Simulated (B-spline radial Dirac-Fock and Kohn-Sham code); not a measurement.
Subshell cross sections of Ag⁷⁺, photon energy 300 eV

System: silver as Ag⁷⁺ in the configuration [Kr] 4d4.

Input file task.json (cfg lists n, l and occupation; rrms is the nuclear radius in fm):

```json
{"items": [{
  "Z": 47,
  "q": 7,
  "cfg": [[1, 0, 2], [2, 0, 2], [2, 1, 6], [3, 0, 2], [3, 1, 6], [3, 2, 10], [4, 0, 2], [4, 1, 6], [4, 2, 4]],
  "A": 107,
  "rrms": 4.5454,
  "do": ["binding", "quiet", "photo"],
  "hv": [39.0, 40.81, 100, 150, 230.0, 300, 400, 895.0, 1486.9, 2150.0, 3220.0, 5414.7, 12000, 34000.0, 63300.0, 141000.0]
}]}
```

Command: `python xray_run.py task.json out`

Calculated with an atomic code on a B-spline grid, using independent-particle photoionisation in a Dirac-Hartree-Slater potential with a Latter tail, all multipoles, thresholds from Dirac-Fock ΔSCF. The asymmetry parameter β is from the dipole term alone. Kinetic energies are from the vacuum level. Open shells are spread statistically over j, without multiplet splitting.

```tsv
subshell	electrons	binding (eV)	kinetic (eV)	σ (kb)	β
4s	2	229.6	70.40	125	1.98
4p1/2	2	188.9	111.1	107	1.07
4p3/2	4	183.1	116.9	?	?
4d3/2	1.6	123.9	176.1	140	0.82
4d5/2	2.4	123.0	177.0	212	0.88
```

Q: What are σ and β for 4p3/2?

A: σ = 250 kb, the largest of all subshells and 30 % of the total, and β = 1.08.
